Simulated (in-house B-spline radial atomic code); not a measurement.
Inner levels of flerovium as electrons are removed. A shift is the extra binding of the orbital against the neutral atom ([Rn] 5f14 6d10 7s2 7p2). The density at the nucleus is averaged over the nuclear charge. Computed with a B-spline radial code for spherical atoms: Dirac-Hartree-Fock, average of the configuration, finite nuclei.

For ions that NIST doesn't list, the configuration is carried over from the isoelectronic series.

```
  ion      configuration  shift of 3p3/2 (eV)  shift of 3s1/2 (eV)  shift of 2s1/2 (eV)  radius of 3p3/2 (bohr)  radius of 3s1/2 (bohr)  radius of 2s1/2 (bohr)  Σ<r²> (bohr²)  change of density at nucleus (bohr⁻³)
Fl81+  [Ar] 3d10 4s2 4p3              5533.89              5626.42              5918.64                 0.11658                 0.10178                0.038786        0.50796                               -61571.2
Fl82+  [Ar] 3d10 4s2 4p2              5664.32              5761.11              6074.31                 0.11645                 0.10172                0.038779        0.45084                               -72788.9
Fl83+  [Ar] 3d10 4s2 4p1              5795.43              5896.53              6230.99                 0.11633                 0.10165                0.038771        0.39444                               -84204.7
Fl84+      [Ar] 3d10 4s2                    ?                    ?                    ?                       ?                       ?                       ?              ?                                      ?
Fl85+      [Ar] 3d10 4s1                    ?                    ?                    ?                       ?                       ?                       ?              ?                                      ?
Fl86+          [Ar] 3d10              6206.46              6312.36              6714.11                 0.11587                 0.10153                0.038756        0.24413                                -583629
Fl87+           [Ar] 3d9               6411.9               6533.4              6998.84                 0.11544                 0.10127                0.038741        0.23017                                -569602
Fl88+           [Ar] 3d8              6618.68               6755.8              7285.88                 0.11501                   0.101                0.038727        0.21648                                -555390
Fl89+           [Ar] 3d7              6826.79              6979.57              7575.23                 0.11459                 0.10074                0.038712        0.20304                                -540992
Fl90+           [Ar] 3d6              7036.25              7204.71              7866.89                 0.11416                 0.10047                0.038697        0.18985                                -526407
Fl91+           [Ar] 3d5              7247.04               7431.2              8160.84                 0.11374                 0.10021                0.038681        0.17691                                -511630
Fl92+           [Ar] 3d4                    ?                    ?                    ?                       ?                       ?                       ?              ?                                      ?
Fl93+           [Ar] 3d3              7672.67              7888.28              8755.67                 0.11291                0.099681                0.038649        0.15175                                -481516
Fl94+           [Ar] 3d2              7887.49              8118.87              9056.52                 0.11249                0.099418                0.038633        0.13952                                -466175
Fl95+           [Ar] 3d1              8103.66              8350.81              9359.68                 0.11208                0.099154                0.038616        0.12752                                -450643
Fl96+       [Ne] 3s2 3p6              8321.18              8584.11              9665.13                 0.11167                0.098891                0.038599        0.11573                                -434919
Fl97+       [Ne] 3s2 3p5              8538.78              8798.33                 9970                 0.11123                0.098646                0.038572        0.10221                                -475651
Fl98+       [Ne] 3s2 3p4              8757.46              9013.56              10276.6                 0.11084                0.098402                0.038545       0.088876                                -517006
```

Q: Fill in the row of Fl84+.

A: shift of 3p3/2 (eV): 5927.22; shift of 3s1/2 (eV): 6032.68; shift of 2s1/2 (eV): 6388.67; radius of 3p3/2 (bohr): 0.1162; radius of 3s1/2 (bohr): 0.10158; radius of 2s1/2 (bohr): 0.038763; Σ<r²> (bohr²): 0.33873; change of density at nucleus (bohr⁻³): -95819.6.

Q: Fill in the row of Fl85+.

A: shift of 3p3/2 (eV): 6066.51; shift of 3s1/2 (eV): 6172.19; shift of 2s1/2 (eV): 6550.93; radius of 3p3/2 (bohr): 0.11604; radius of 3s1/2 (bohr): 0.10159; radius of 2s1/2 (bohr): 0.03876; Σ<r²> (bohr²): 0.29117; change of density at nucleus (bohr⁻³): -338012.

Q: Fill in the row of Fl92+.

A: shift of 3p3/2 (eV): 7459.18; shift of 3s1/2 (eV): 7659.06; shift of 2s1/2 (eV): 8457.1; radius of 3p3/2 (bohr): 0.11332; radius of 3s1/2 (bohr): 0.099945; radius of 2s1/2 (bohr): 0.038665; Σ<r²> (bohr²): 0.16422; change of density at nucleus (bohr⁻³): -496668.

Cost: 19 timed runs behind this needed 0.28 to 2.2 s of wall time each (median 0.51 s), on one thread (processor not recorded).
